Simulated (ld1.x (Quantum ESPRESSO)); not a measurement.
# potassium: RRKJ pseudisation with PBE, scalar-relativistic reference atom.

ld1.x (Quantum ESPRESSO) 7.5 input, shortened:

```
&input
   title='K', zed=19., rel=1, dft='PBE', iswitch=3,
   config='[Ar] 3d-2 4s1 4p0'
 /
 &inputp
   pseudotype=2, tm=.false., lloc=-1, rcloc=3.00,
   nlcc=.true., new_core_ps=.true., rcore=1.80
 /
3
4S  1  0   1.00   0.00  4.00  4.00  0.0
4P  2  1   0.00   0.00  3.65  3.65  0.0
3D  3  2  -2.00  -0.10  3.50  3.50  0.0
 &test
   configts(1)='4s1 4p0'
 /
```

All-electron outer shells of the reference configuration (PBE, scalar-relativistic, ld1.x):

```csv
shell,level (eV),outermost node (bohr),outermost maximum (bohr)
3s,-35.34,0.48,1.08
3p,-18.81,0.45,1.15
4s,-2.32,1.59,4.18
4p,-0.80,1.88,5.71
```

(1) Does this generation succeed?

Answers

(1) No. ld1.x (Quantum ESPRESSO) 7.5 stopped with "compute_chi: n is too large": the Bessel-function wave could not be built (negative determinant in compute_phi), and the routine for χ then failed on it.

Run time: the run behind this lasted 0.08 s of wall time on one thread (processor not recorded).
